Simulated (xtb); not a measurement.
Intended: digermane (H6Ge2), singlet, geometry from GFN2-xTB, atoms displaced at random by about 0.06 Å a coordinate, xtb with GFN2-xTB.

xtb was given this input:
```
$ xtb mol.xyz --gfn 2 --chrg 0 --uhf 0 --opt --alpb ethre --json

# file mol.xyz
8

Ge    -1.19067851     0.05834089    -0.10787721
Ge     1.30318359    -0.14240080     0.06961736
H     -1.90221460    -0.81574297    -1.12184798
H     -1.54696783     1.56065787    -0.26936099
H     -1.81877806    -0.29981405     1.38529505
H      1.57639722    -1.50824657     0.48189439
H      1.97132046     0.85655452     0.82852269
H      1.74084707    -0.04611021    -1.37089883
```

The log (banner, timings and long lists left out):

```
   ID    Z sym.   atoms
    1   32 Ge     1, 2
    2    1 H      3-8

           -------------------------------------------------
          |                Calculation Setup                |
           -------------------------------------------------

########################################################################
[ERROR] Program stopped due to fatal error
-2- Could not setup defaults
-1- solv_model_loadInternalParam: solvent: 'ethre' is not parametrized
########################################################################
```

Task: Diagnose this run.

Result: The solvent name is misspelt. The program stops before any SCF cycle: `-1- solv_model_loadInternalParam: solvent: 'ethre' is not parametrized`. Mend: a solvent from the ALPB list, or none as in the mended run.
```diff
-$ xtb mol.xyz --gfn 2 --chrg 0 --uhf 0 --opt --alpb ethre --json
+$ xtb mol.xyz --gfn 2 --chrg 0 --uhf 0 --opt --json
```
The mended run converges to -6.90146 Eh.
